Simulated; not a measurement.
Reactions of BBrH4Si (`B[SiH2]Br`).

Calculated with an electronic-structure code (gas phase, PBE0-D4/def2-TZVP geometries, no zero-point term in ΔE). CCSD(T)/CBS is the MP2 limit (def2-TZVPP, def2-QZVPP) plus CCSD(T) − MP2 in def2-TZVPP, frozen cores. This one scheme is used for every species, atoms too. No spin–orbit coupling; open shells (•) take unrestricted orbitals. Spin–orbit coupling would lower the free atoms: a little for B, Si; clearly for Br. For Br outer-core shells are correlated without core-valence functions, so the limit isn't a true one: a few kJ/mol of doubt a bond, and 10 to 20 or more in all where bonds break to atoms. Scalar relativity is left out up to krypton. One conformer a species, not always the lowest.

```csv
reaction,MP2/CBS(def2) (kJ/mol)
`B[SiH2]Br` + `NB(O)Cl` → `BOB(N)Cl` + `[SiH3]Br`,-146
`B[SiH2]Br` → B• + Br• + 4 H• + Si•,2062
`B[SiH2]Br` + `B[SiH2]O` → `BO[SiH2]B` + `[SiH3]Br`,-167
`B[SiH2]Br` + `C#CO` → `C#CO[SiH2]Br` + BH₃,-120
`B[SiH2]Br` + `C=N` → `B[SiH2]N=C` + HBr,63
`B[SiH2]Br` + `O[SiH2]F` → `B[SiH2]O[SiH2]F` + HBr,-2
`B[SiH2]Br` + silanol → `[SiH3]O[SiH2]Br` + BH₃,-144
`B[SiH2]Br` + `F[SiH](F)[SiH3]` → `B[Si](F)(F)[SiH3]` + `[SiH3]Br`,10
`B[SiH2]Br` + `N[SiH2]F` → `B[SiH2]N[SiH2]F` + HBr,52
`B[SiH2]Br` + `N[SiH2][SiH3]` → `BN[SiH2][SiH3]` + `[SiH3]Br`,-167
```

Problem. Give the CCSD(T)/CBS values in the same order. (An estimate is asked.)

Solution. The calculation gave: -141, 2054, -162, -109, 62, -7, -135, 9, 49, -162 kJ/mol.

Largest T1 diagnostic: 0.014, for B•.

Wall-clock times of runs on species here (2 to 12 atoms): PBE0-D4/def2-TZVPP single point (22 runs), 0.45 to 7.5 s each on 2 to 4 threads; PBE0-D4/def2-TZVP vibrational analysis (20 runs), 3.5 s to 2.9 min each on 2 to 4 threads, plus one NVIDIA H100 GPU for one of the runs. They ran on various AMD EPYC and Arm Neoverse processors (where recorded). Some hosts and some GPUs were shared with other jobs. The program was a development build.
